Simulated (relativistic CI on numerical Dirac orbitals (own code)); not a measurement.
# Line list: Electric-dipole lines, Ds⁷¹⁺

Calculated at this level of theory: Dirac-Coulomb-Breit CI, orbitals from a KLI potential per configuration, QED by a radiative potential, unscaled Slater integrals (own radial code, finite nucleus).

Configurations in the expansion (outside the closed core [Ar] 3d10): 4s²4p⁶4d³, 4s²4p⁶4d²4f, 4s²4p⁵4d⁴, 4s4p⁶4d⁴, 4s4p⁶4d³4f, 4s²4p⁶4d4f5s, 4s²4p⁶4d²5s, 4s²4p⁶4d²5p, 4s²4p⁶4d²5d, 4s²4p⁵4d³5s, 4s²4p⁶4d4f², 4s²4p⁶4f³, 4s4p⁶4d4f³, 4s²4p⁶4f²5s, 4s²4p⁶4f²5p, 4s²4p⁶4d5s², 4s²4p⁶4f5s², 4s4p⁶4d4f5s², 4s²4p⁶5s²5p. Double excitations out of closed p, d and f shells are left out; levels of such configurations are missing from the list, as are those of other unlisted configurations, and high levels can miss mixing partners. These lack a partner that the ground configuration has and come out too high: 4s²4p⁶4d²5d, 4s²4p⁵4d³5s.

```tsv
λ vac (nm)	Lower	Upper	A (s⁻¹)	log gf	S velocity/length
2.2600	4s²4p⁶4d³ ²D3/2 [1]	4s²4p⁶4d²4f ²F°5/2 [45]	7.08e+12	0.51	0.79
2.2717	4s²4p⁶4d³ ⁴F5/2 [2]	4s²4p⁶4d²4f ²G°7/2 [113]	3.99e+12	0.39	0.79
2.2742	4s²4p⁶4d³ ²D3/2 [1]	4s²4p⁶4d²4f ⁴G°5/2 [42]	5.07e+12	0.37	0.79
2.2751	4s²4p⁶4d³ ⁴F5/2 [2]	4s²4p⁶4d²4f ⁴G°5/2 [112]	5.82e+12	0.43	0.79
2.2759	4s²4p⁶4d³ ⁴P3/2 [3]	4s²4p⁶4d²4f ⁴D°3/2 [117]	6.85e+12	0.33	0.80
2.2901	4s²4p⁶4d³ ²D3/2 [1]	4s²4p⁶4d²4f ²D°3/2 [40]	9.95e+12	0.50	0.81
2.2903	4s²4p⁶4d³ ⁴P3/2 [3]	4s²4p⁶4d²4f ⁴G°5/2 [112]	3.66e+12	0.24	0.78
2.2925	4s²4p⁶4d³ ²H9/2 [4]	4s²4p⁶4d²4f ²H°9/2 [116]	4.76e+12	0.57	0.76
2.2944	4s²4p⁶4d³ ²G7/2 [6]	4s²4p⁶4d²4f ²H°9/2 [116]	6.41e+12	0.70	0.79
2.3048	4s²4p⁶4d³ ²G7/2 [6]	4s²4p⁶4d²4f ²G°7/2 [113]	5.35e+12	0.53	0.78
2.3126	4s²4p⁶4d³ ²H9/2 [4]	4s²4p⁶4d²4f ²H°11/2 [111]	3.88e+12	0.57	0.79
2.3142	4s²4p⁶4d³ ⁴F7/2 [8]	4s²4p⁶4d²4f ²F°7/2 [186]	4.02e+12	0.41	0.79
2.3193	4s²4p⁶4d³ ²D5/2 [7]	4s²4p⁶4d²4f ²P°3/2 [129]	7.56e+12	0.39	0.83
2.3220	4s²4p⁶4d³ ²D5/2 [7]	4s²4p⁶4d²4f ²D°5/2 [127]	7.91e+12	0.58	0.78
2.3230	4s²4p⁶4d³ ²H9/2 [4]	4s²4p⁶4d²4f ⁴H°11/2 [109]	4.88e+12	0.68	0.79
2.3304	4s²4p⁶4d³ ⁴F7/2 [8]	4s²4p⁶4d²4f ⁴G°9/2 [185]	3.37e+12	0.44	0.78
2.3484	4s²4p⁶4d³ ⁴F9/2 [9]	4s²4p⁶4d²4f ⁴G°9/2 [185]	4.60e+12	0.58	0.78
2.3530	4s²4p⁶4d³ ⁴F9/2 [9]	4s²4p⁶4d²4f ²H°11/2 [184]	3.69e+12	0.57	0.79
2.3552	4s²4p⁶4d³ ²D5/2 [7]	4s²4p⁶4d²4f ²G°7/2 [119]	5.15e+12	0.54	0.81
2.3629	4s²4p⁶4d³ ⁴F5/2 [2]	4s²4p⁶4d²4f ⁴D°3/2 [105]	4.63e+12	0.19	0.77
2.3709	4s²4p⁶4d³ ⁴F5/2 [2]	4s²4p⁶4d²4f ²F°7/2 [103]	2.28e+12	0.19	0.79
2.3823	4s²4p⁶4d³ ²F7/2 [14]	4s²4p⁶4d²4f ²G°9/2 [187]	5.69e+12	0.68	0.79
2.3834	4s²4p⁶4d³ ²H11/2 [13]	4s²4p⁶4d²4f ²H°11/2 [184]	4.22e+12	0.64	0.77
2.3970	4s²4p⁶4d³ ²H11/2 [13]	4s²4p⁶4d²4f ²I°13/2 [183]	5.11e+12	0.79	0.78
2.3979	4s²4p⁶4d³ ²H9/2 [4]	4s²4p⁶4d²4f ²G°9/2 [104]	3.61e+12	0.49	0.77
2.4049	4s²4p⁶4d³ ²H9/2 [4]	4s²4p⁶4d²4f ²F°7/2 [103]	2.37e+12	0.22	0.78
2.4961	4s²4p⁶4d³ ²H11/2 [13]	4s²4p⁵4d⁴ ²G°9/2 [179]	5.26e+12	0.69	0.74
2.5070	4s²4p⁶4d³ ⁴F9/2 [9]	4s²4p⁵4d⁴ ⁴D°7/2 [176]	4.37e+12	0.52	0.72
2.5394	4s²4p⁶4d³ ²H9/2 [4]	4s²4p⁵4d⁴ ²F°7/2 [94]	2.25e+12	0.24	0.68
2.5964	4s²4p⁶4d³ ²H11/2 [13]	4s²4p⁵4d⁴ ²H°11/2 [170]	2.55e+12	0.49	0.73
```

Terms are leading LS components. Brackets give the number of a level in order of energy, since labels repeat. The list gives strong lines, with weight on those to low levels, among the lowest 200 of 2172 levels, so that lines to higher ones, which can be the strongest, are missing. Levels whose partners in the same complex of configurations lie outside the list can be far off, and so can their lines. Rates are taken at the computed energies, electric ones in the length gauge. A velocity-to-length ratio far from 1 marks an uncertain rate.

At this charge energies of transitions that change n are usually good to better than 1 %, and those within a shell (Δn = 0) to a few per cent.

LS names give the leading component of a level, which can be under half, so a name can repeat, a term be missing and a line seem to break the LS rules.

The calculation behind this took 1.6 s (wall time) on one thread of Intel Xeon Platinum 8488C (Sapphire Rapids). The host was shared with other jobs, which can slow a run.
